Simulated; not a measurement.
## Molecular dynamics, step by step

CH5Cl2NSi, singlet, PBE0-D4/def2-SVPD. Settings (timestep in fs, temperature in K; T counts 24 degrees of freedom):

```yaml
hamiltonian: {xc: pbe0, dispersion: d4}
md: {n_steps: 40, timestep: 0.5, temperature: 1000, ensemble: nvt_nose_hoover, seed: 139, initial_velocities: maxwell_boltzmann}
```

Start, the saddle point found with PBE0-D4 in triple zeta (not stationary at another level):

| atom | x (Å) | y (Å) | z (Å) |
| --- | --- | --- | --- |
| Si1 | -0.8252 | 0.4431 | 0.0135 |
| C2 | 1.1751 | -0.2098 | 0.2391 |
| N3 | -1.2287 | -0.9056 | -0.7528 |
| H4 | 0.2511 | -0.8336 | -0.3642 |
| Cl5 | -0.6780 | 2.2784 | -0.8923 |
| Cl6 | -1.2628 | 0.8750 | 1.9659 |
| H7 | 1.4139 | 0.8572 | 0.2925 |
| H8 | 1.3234 | -0.6699 | 1.2127 |
| H9 | 1.8873 | -0.6002 | -0.4955 |
| H10 | -2.0562 | -1.2346 | -1.2188 |

| step | time (fs) | potential energy less the start (meV) | kinetic energy (meV) | T (K) |
| --- | --- | --- | --- | --- |
| 0 | 0.00 | 0.0 | 1034.1 | 1000 |
| 2 | 1.00 | 58.6 | 976.3 | 944 |
| 4 | 2.00 | 200.0 | 836.1 | 809 |
| 6 | 3.00 | 350.9 | 686.1 | 663 |
| 8 | 4.00 | 464.1 | 573.1 | 554 |
| 10 | 5.00 | 527.2 | 509.8 | 493 |
| 12 | 6.00 | 557.9 | 478.7 | 463 |
| 14 | 7.00 | 584.1 | 452.8 | 438 |
| 16 | 8.00 | 591.0 | 447.2 | 433 |
| 18 | 9.00 | 524.0 | 514.0 | 497 |
| 20 | 10.00 | 410.8 | 625.8 | 605 |
| 22 | 11.00 | 353.1 | 683.5 | 661 |
| 24 | 12.00 | 385.6 | 652.4 | 631 |
| 26 | 13.00 | 466.8 | 572.7 | 554 |
| 28 | 14.00 | 541.5 | 499.1 | 483 |
| 30 | 15.00 | 573.6 | 467.6 | 452 |
| 32 | 16.00 | 565.2 | 475.8 | 460 |
| 34 | 17.00 | 561.7 | 479.1 | 463 |
| 36 | 18.00 | 606.0 | 436.1 | 422 |
| 38 | 19.00 | 652.4 | 392.2 | 379 |
| 40 | 20.00 | 604.6 | 440.2 | 426 |

Step 4, positions (Å) and forces (eV/Å):

| atom | x | y | z | Fx | Fy | Fz |
| --- | --- | --- | --- | --- | --- | --- |
| Si1 | -0.820 | 0.447 | 0.029 | -0.188 | -0.236 | -0.413 |
| C2 | 1.188 | -0.189 | 0.243 | -0.249 | -1.306 | 1.255 |
| N3 | -1.252 | -0.893 | -0.749 | 0.400 | -0.220 | 0.023 |
| H4 | 0.242 | -0.797 | -0.389 | 0.360 | -0.287 | -0.004 |
| Cl5 | -0.675 | 2.277 | -0.899 | 0.075 | 0.343 | -0.104 |
| Cl6 | -1.266 | 0.865 | 1.959 | -0.149 | 0.234 | 0.770 |
| H7 | 1.407 | 0.886 | 0.165 | 0.357 | -0.054 | 0.584 |
| H8 | 1.380 | -0.772 | 1.230 | -0.509 | 1.609 | -1.232 |
| H9 | 1.900 | -0.650 | -0.437 | 0.173 | -0.084 | -0.760 |
| H10 | -2.050 | -1.283 | -1.211 | -0.270 | 0.001 | -0.120 |

Step 18, positions (Å) and forces (eV/Å):

```
atom       x       y       z      Fx      Fy      Fz
 Si1  -0.806   0.453   0.073  -0.531  -1.466  -2.483
  C2   1.230  -0.148   0.256  -0.814  -0.501  -3.866
  N3  -1.323  -0.853  -0.733   1.474   0.456   0.574
  H4   0.328  -0.753  -0.451   0.060   0.131   0.480
 Cl5  -0.665   2.275  -0.922   0.166   0.086   0.177
 Cl6  -1.280   0.834   1.945  -0.336   0.579   1.990
  H7   1.510   0.865  -0.026   0.521   0.353   0.709
  H8   1.431  -0.649   1.138   0.185  -0.220   2.739
  H9   1.886  -0.761  -0.418  -0.353   0.396  -0.254
 H10  -2.044  -1.387  -1.170  -0.372   0.186  -0.065
```

Step 36, positions (Å) and forces (eV/Å):

```
atom       x       y       z      Fx      Fy      Fz
 Si1  -0.801   0.436   0.074  -0.756   1.606  -1.449
  C2   1.277  -0.129   0.208   1.127   0.913  -1.943
  N3  -1.362  -0.797  -0.699   0.549  -1.124  -0.459
  H4   0.366  -0.662  -0.318  -0.038  -0.195  -0.251
 Cl5  -0.649   2.274  -0.949   0.167  -0.210   0.484
 Cl6  -1.304   0.804   1.964   0.022   0.534   1.539
  H7   1.784   0.855   0.069  -0.963  -0.141  -0.825
  H8   1.362  -0.210   1.251   0.287  -1.503   1.694
  H9   1.843  -0.802  -0.515  -0.020   0.229   1.321
 H10  -2.127  -1.311  -1.070  -0.375  -0.109  -0.111
```

Last step (40):

```csv
atom,x (Å),y (Å),z (Å)
Si1,-0.8026,0.4345,0.0665
C2,1.2969,-0.1189,0.1997
N3,-1.3658,-0.7907,-0.6931
H4,0.3281,-0.6440,-0.2923
Cl5,-0.6453,2.2734,-0.9536
Cl6,-1.3096,0.7995,1.9736
H7,1.7645,0.8329,0.0393
H8,1.3395,-0.1866,1.2258
H9,1.8684,-0.8179,-0.4557
H10,-2.1615,-1.2749,-1.0427
```

The run took about 75 s on 8 CPU threads of an Arm Neoverse V1 (shared host).
